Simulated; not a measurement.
Correlation energies from several functionals, in hartree. Species: Np64+ [Ar] 3d10 4s1; Br2+ [Ar] 3d10 4s2 4p3; I49+ [He] 2s2. Method: non-relativistic Kohn-Sham, PBE, spin-polarised, spherical densities, point nucleus; computed with a radial shooting solver on a logarithmic mesh with Libxc functionals. Every spin shell is full or empty, so the densities are truly spherical. Functionals are evaluated on that one density, not self-consistently.

functional,Np64+,Br2+,I49+
PW92,-3.9069,-3.0374,-0.52934
VWN5,-3.9180,-3.0520,-0.53092
Wigner,-1.5907,-1.6903,-0.22284
PBE,-1.7093,-1.6090,-0.11261
PBEsol,-1.9749,-1.8425,-0.14302
P86,-2.3715,-1.8308,-0.37976
OP (B88),-1.6290,-1.5432,-0.17249
TPSS,-1.7116,-1.6123,-0.11500
r2SCAN,-1.7255,-1.6274,-0.12301
B95,-2.5726,-1.9432,-0.23083
Tao-Mo,-1.6523,-1.5377,-0.091300

Run times: 3 timed runs behind this took 0.12 to 0.26 s of wall time each, on one thread (processor not recorded).
